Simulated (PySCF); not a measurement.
The aim was a calculation of BrHg, doublet, at a GFN2-xTB geometry (such geometries of metal compounds can be far from the true shape) (the spin is typed, not shown lowest) (core potentials on Hg) with BHANDHLYP/def2-SVP (PySCF).

PySCF was given this input:
```python
from pyscf import gto, scf, dft

mol = gto.Mole()
mol.atom = '''
    Hg   -0.00000000   -0.00000000   -0.91497501
    Br    0.00000000    0.00000000    2.09137145
'''
mol.basis = 'def2-svp'
mol.ecp = {'Hg': 'def2-svp'}
mol.spin = 1
mol.verbose = 4
mol.build()

mf = dft.UKS(mol)
mf.xc = '0.5*HF + 0.5*B88 + LYP'
mf.kernel()
```

The log (banner, timings and long lists left out):

```
[INPUT] symmetry False subgroup None
[INPUT] Mole.unit = angstrom
[INPUT] Symbol           X                Y                Z      unit          X                Y                Z       unit  Magmom
[INPUT]  1 Hg     0.000000000000   0.000000000000  -0.914975010000 AA    0.000000000000   0.000000000000  -1.729052179721 Bohr   0.0
[INPUT]  2 Br     0.000000000000   0.000000000000   2.091371450000 AA    0.000000000000   0.000000000000   3.952119265235 Bohr   0.0

nuclear repulsion = 123.214024921133
number of shells = 24
number of NR pGTOs = 131
number of NR cGTOs = 64
basis = def2-svp
ecp = {'Hg': 'def2-svp'}

******** <class 'pyscf.dft.uks.UKS'> ********
method = UKS
initial guess = minao
damping factor = 0
level_shift factor = 0
DIIS = <class 'pyscf.scf.diis.CDIIS'>
diis_start_cycle = 1
diis_space = 8
diis_damp = 0
SCF conv_tol = 1e-09
SCF conv_tol_grad = None
SCF max_cycles = 50
direct_scf = True
direct_scf_tol = 1e-13
number electrons alpha = 28  beta = 27
XC library pyscf.dft.libxc version 7.1.2
    S. Lehtola, C. Steigemann, M. J. T. Oliveira, and M. A. L. Marques,  SoftwareX 7, 1–5 (2018)
XC functionals = 0.5*HF + 0.5*B88 + LYP
Traceback (most recent call last):
  File "input.py", line 16, in <module>
  File "<string>", line 2, in kernel
  File "site-packages/pyscf/scf/hf.py", line 2089, in scf
  File "site-packages/pyscf/dft/uks.py", line 184, in dump_flags
  File "site-packages/pyscf/dft/rks.py", line 367, in dump_flags
  File "site-packages/pyscf/dft/libxc.py", line 301, in xc_reference
  File "site-packages/pyscf/dft/libxc.py", line 1435, in _get_xc
  File "site-packages/pyscf/dft/libxc.py", line 1426, in _get_system_xc
  File "site-packages/pyscf/dft/libxc.py", line 1279, in __init__
  File "site-packages/pyscf/dft/libxc.py", line 686, in parse_xc
  File "site-packages/pyscf/dft/libxc.py", line 637, in parse_token
KeyError: "LibXCFunctional: name 'LYP' not found."
```

**Question.** Diagnose this run.

**Answer.** The text has no comma between exchange and correlation. The program stops before any SCF cycle: `KeyError: "LibXCFunctional: name 'LYP' not found."`. Mend: '0.5*HF + 0.5*B88, LYP'.
```diff
 mf = dft.UKS(mol)
-mf.xc = '0.5*HF + 0.5*B88 + LYP'
+mf.xc = 'bhandhlyp'
 mf.kernel()
```
The mended run converges to -2727.16786 Eh.
